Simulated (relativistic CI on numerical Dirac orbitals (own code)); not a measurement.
# Forbidden lines of Rf XLVI

These numbers are calculated, not measured: Dirac-Coulomb-Breit CI, orbitals from a KLI potential per configuration, model QED (radiative potential, 1s self-energy scaled to tabulated hydrogen-like ionisation energies), unscaled Slater integrals (own radial code, finite nucleus).

Configurations in the expansion (outside the closed core [Ar] 3d10): 4s2 4p6 4d10 4f13, 4s2 4p6 4d9 4f14, 4s2 4p6 4d10 4f12 5s, 4s2 4p6 4d10 4f11 5s2, 4s2 4p6 4d10 4f12 5p, 4s2 4p5 4d10 4f14, 4s2 4p6 4d10 4f11 5s 5p, 4s2 4p6 4d10 4f12 5d, 4s2 4p6 4d9 4f13 5s, 4s2 4p6 4d10 4f11 5p2, 4s2 4p6 4d9 4f12 5s2, 4s 4p6 4d10 4f14, 4s2 4p6 4d8 4f14 5s, 4s2 4p6 4d10 4f12 5f, 4s2 4p6 4d9 4f13 5p, 4s2 4p6 4d10 4f12 6s. Levels of other configurations are missing.

```csv
λ vac (nm),Lower,Upper,Type,A (s⁻¹),gf,Branching (%)
4.3384,4s2 4p6 4d10 4f12 5p 2I°_13/2 [28],4s2 4p6 4d10 4f11 5s2 2L°_17/2 [115],E2,3.56e+04,1.81e-07,84.6
32.066,4s2 4p6 4d10 4f11 5s2 4I°_15/2 [97],4s2 4p6 4d10 4f11 5s2 2L°_17/2 [115],M1,5.56e+03,1.54e-06,13.2
32.862,4s2 4p6 4d10 4f12 5s 4F_3/2 [17],4s2 4p6 4d10 4f12 5s 2S_1/2 [26],M1,1.78e+04,5.76e-07,4.1
34.523,4s2 4p6 4d10 4f12 5s 4H_13/2 [3],4s2 4p6 4d10 4f12 5s 2I_11/2 [19],M1,1.59e+03,3.41e-07,3.7
34.656,4s2 4p6 4d10 4f12 5s 4H_13/2 [3],4s2 4p6 4d10 4f12 5s 2I_13/2 [18],M1,4.35e+04,1.10e-05,96.5
36.510,4s2 4p6 4d10 4f12 5s 2H_11/2 [4],4s2 4p6 4d10 4f12 5s 2I_11/2 [19],M1,4.06e+04,9.73e-06,94.2
36.518,4s2 4p6 4d10 4f12 5s 4P_3/2 [20],4s2 4p6 4d10 4f12 5s 2S_1/2 [26],M1,2.75e+05,1.10e-05,63.4
38.058,4s2 4p6 4d10 4f12 5s 2P_1/2 [21],4s2 4p6 4d10 4f12 5s 2S_1/2 [26],M1,1.40e+05,6.06e-06,32.2
40.297,4s2 4p6 4d10 4f11 5s2 2K°_15/2 [108],4s2 4p6 4d10 4f11 5s2 2L°_15/2 [128],M1,9.09e+04,3.54e-05,2.2
42.152,4s2 4p6 4d10 4f12 5s 2D_3/2 [8],4s2 4p6 4d10 4f12 5s 2P_1/2 [21],M1,7.54e+04,4.02e-06,71.7
42.907,4s2 4p6 4d10 4f12 5s 4F_5/2 [14],4s2 4p6 4d10 4f12 5s 2D_3/2 [24],M1,1.91e+05,2.11e-05,8.6
43.661,4s2 4p6 4d10 4f12 5s 2D_5/2 [7],4s2 4p6 4d10 4f12 5s 4P_3/2 [20],M1,7.76e+04,8.87e-06,73.9
46.531,4s2 4p6 4d10 4f12 5s 4H_11/2 [11],4s2 4p6 4d10 4f12 5s 2H_9/2 [23],M1,2.07e+05,6.72e-05,39.7
46.975,4s2 4p6 4d10 4f11 5s2 4I°_13/2 [104],4s2 4p6 4d10 4f11 5s2 4I°_11/2 [120],M1,3.30e+05,1.31e-04,4.9
47.526,4s2 4p6 4d10 4f12 5s 4F_9/2 [5],4s2 4p6 4d10 4f12 5s 2F_7/2 [15],M1,9.07e+04,2.46e-05,4.1
48.826,4s2 4p6 4d10 4f12 5s 4H_9/2 [10],4s2 4p6 4d10 4f12 5s 4H_7/2 [22],M1,1.92e+05,5.48e-05,27.7
48.907,4s2 4p6 4d10 4f12 5s 2H_11/2 [4],4s2 4p6 4d10 4f12 5s 2G_9/2 [13],M1,1.66e+04,5.97e-06,4.7
49.490,4s2 4p6 4d10 4f12 5s 4F_9/2 [5],4s2 4p6 4d10 4f12 5s 2G_9/2 [13],M1,7.15e+04,2.63e-05,20.1
50.174,4s2 4p6 4d10 4f12 5s 4H_13/2 [3],4s2 4p6 4d10 4f12 5s 4H_11/2 [11],M1,1.77e+05,8.04e-05,95.5
50.202,4s2 4p6 4d10 4f13 2F°_7/2 [1],4s2 4p6 4d10 4f13 2F°_5/2 [2],M1,1.21e+05,2.74e-05,100.0
50.601,4s2 4p6 4d10 4f12 5s 2F_7/2 [6],4s2 4p6 4d10 4f12 5s 4F_5/2 [14],M1,1.22e+05,2.81e-05,35.7
50.733,4s2 4p6 4d10 4f12 5s 4F_9/2 [5],4s2 4p6 4d10 4f12 5s 4F_7/2 [12],M1,3.77e+04,1.16e-05,6.8
51.101,4s2 4p6 4d10 4f12 5s 2D_3/2 [8],4s2 4p6 4d10 4f12 5s 4F_3/2 [17],M1,9.74e+04,1.53e-05,43.6
51.244,4s2 4p6 4d10 4f12 5s 2D_5/2 [7],4s2 4p6 4d10 4f12 5s 4P_5/2 [16],M1,9.57e+04,2.26e-05,20.5
51.551,4s2 4p6 4d10 4f12 5s 2G_9/2 [13],4s2 4p6 4d10 4f12 5s 2H_9/2 [23],M1,5.06e+04,2.02e-05,9.7
52.967,4s2 4p6 4d10 4f12 5s 4F_7/2 [12],4s2 4p6 4d10 4f12 5s 4H_7/2 [22],M1,2.87e+04,9.67e-06,4.2
53.031,4s2 4p6 4d10 4f11 5s2 4I°_15/2 [97],4s2 4p6 4d10 4f11 5s2 4I°_13/2 [104],M1,2.09e+05,1.23e-04,11.1
53.466,4s2 4p6 4d10 4f12 5s 2F_7/2 [6],4s2 4p6 4d10 4f12 5s 4F_7/2 [12],M1,5.62e+04,1.93e-05,10.2
54.494,4s2 4p6 4d10 4f12 5s 2H_11/2 [4],4s2 4p6 4d10 4f12 5s 4H_9/2 [10],M1,1.53e+05,6.81e-05,88.6
55.208,4s2 4p6 4d10 4f12 5s 4F_9/2 [5],4s2 4p6 4d10 4f12 5s 4H_11/2 [11],M1,5.72e+03,3.14e-06,3.1
55.219,4s2 4p6 4d10 4f12 5s 4F_9/2 [5],4s2 4p6 4d10 4f12 5s 4H_9/2 [10],M1,4.55e+03,2.08e-06,2.6
55.251,4s2 4p6 4d10 4f12 5s 4F_3/2 [17],4s2 4p6 4d10 4f12 5s 2D_3/2 [24],M1,7.05e+04,1.29e-05,3.2
56.982,4s2 4p6 4d10 4f12 5s 2F_7/2 [15],4s2 4p6 4d10 4f12 5s 4H_7/2 [22],M1,1.64e+04,6.37e-06,2.4
58.471,4s2 4p6 4d10 4f12 5s 2F_7/2 [6],4s2 4p6 4d10 4f12 5s 4H_9/2 [10],M1,6.42e+03,3.29e-06,3.7
68.704,4s2 4p6 4d10 4f12 5s 4P_1/2 [9],4s2 4p6 4d10 4f12 5s 2P_1/2 [21],M1,2.86e+04,4.05e-06,27.2
69.628,4s2 4p6 4d10 4f12 5s 2D_3/2 [8],4s2 4p6 4d10 4f12 5s 4F_5/2 [14],M1,1.58e+04,6.88e-06,4.6
74.365,4s2 4p6 4d10 4f12 5s 4P_1/2 [9],4s2 4p6 4d10 4f12 5s 4P_3/2 [20],M1,2.50e+04,8.30e-06,23.9
105.75,4s2 4p6 4d10 4f12 5s 2D_5/2 [7],4s2 4p6 4d10 4f12 5s 4P_1/2 [9],E2,3.14e+00,1.05e-09,6.0
109.07,4s2 4p6 4d10 4f12 5s 2D_3/2 [8],4s2 4p6 4d10 4f12 5s 4P_1/2 [9],E2,1.76e+00,6.29e-10,3.4
109.07,4s2 4p6 4d10 4f12 5s 2D_3/2 [8],4s2 4p6 4d10 4f12 5s 4P_1/2 [9],M1,4.71e+01,1.68e-08,90.5
112.05,4s2 4p6 4d10 4f12 5s 4H_11/2 [11],4s2 4p6 4d10 4f12 5s 2I_13/2 [18],M1,1.23e+03,3.23e-06,2.7
634.42,4s2 4p6 4d10 4f12 5s 4H_13/2 [3],4s2 4p6 4d10 4f12 5s 2H_11/2 [4],M1,4.81e+01,3.49e-06,99.5
```

Terms are leading LS components. Brackets give the number of a level in order of energy, since labels repeat. The list gives strong lines, with weight on those to low levels, among the lowest 200 of 1749 levels, so that lines to higher ones, which can be the strongest, are missing. Levels whose partners in the same complex of configurations lie outside the list can be far off, and so can their lines. Rates are taken at the computed energies, electric ones in the length gauge.

At this charge energies of transitions that change n are usually good to better than 1 %, and those within a shell (Δn = 0) to a few per cent.

Question: From the table, what is the radiative lifetime of 4s2 4p6 4d10 4f12 5s 2S_1/2?

Answer: The listed rates from this level add up to about 4.32e+05 s⁻¹, 100 % of its decay; with all channels τ = 2.31e-06 s.

LS names give the leading component of a level, which can be under half, so a name can repeat, a term be missing and a line seem to break the LS rules.

The calculation behind this took 3.6 s of wall time on one thread (processor not recorded).
